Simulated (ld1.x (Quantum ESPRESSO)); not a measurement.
**Building the ultrasoft potential for Cu (PBE, scalar-relativistic).**

| Quantity | Value |
| --- | --- |
| Element | copper (Cu) |
| Generator | ld1.x (Quantum ESPRESSO) 7.5 |
| Type | ultrasoft |
| Functional | PBE |
| Relativity | scalar-relativistic |
| Frozen core | [Ne] |
| Valence charge | 19 |
| Reference configuration | 3s2 3p6 3d10 4s1 4p0 |
| Partial waves | 3s (bound): rcut 0.95, rcutus 1.15 bohr; 4s (bound): rcut 0.95, rcutus 1.15 bohr; 3p (bound): rcut 1.10, rcutus 1.50 bohr; 4p (bound, empty): rcut 1.10, rcutus 1.50 bohr; 3d (bound): rcut 1.15, rcutus 1.55 bohr; 3d channel at 4.15 Ry: rcut 1.15, rcutus 1.55 bohr |
| Local potential | all-electron potential smoothed inside 1.20 bohr (lloc = -1) |
| Core correction | Bessel-smoothed model core inside 0.75 bohr |
| Augmentation charge | PSQ, inside the norm-conserving radii |

Results:

- Configuration tests: test run stopped at test 4 of 7 (negative rho), 3 before it not solved; not counted: 3s2 3p6 3d10 4s0 4p0 (solver errors, printed error -4627 eV); 3s2 3p6 3d9 4s0 4p0 (solver errors, printed error -4142 eV); 3s2 3p6 3d8 4s0 4p0 (solver errors, printed error -3867 eV)
- Lowest eigenvalue of the overlap operator: -0.08 (p channel); it is negative, so in a basis up to 400 Ry S is not positive definite and the file is unfit for use
- Density cutoff estimated by the generator: 400 Ry

The ghost test of this file was not conclusive. Its overlap operator is not positive definite in a basis up to 400 Ry (lowest eigenvalue s -0.03, p -0.08), so the file is unfit for use: the generalised eigenproblem breaks down once the basis is large enough, and its test numbers describe a broken file.

Generation and tests took about 1.4 s on one core of a shared server CPU.
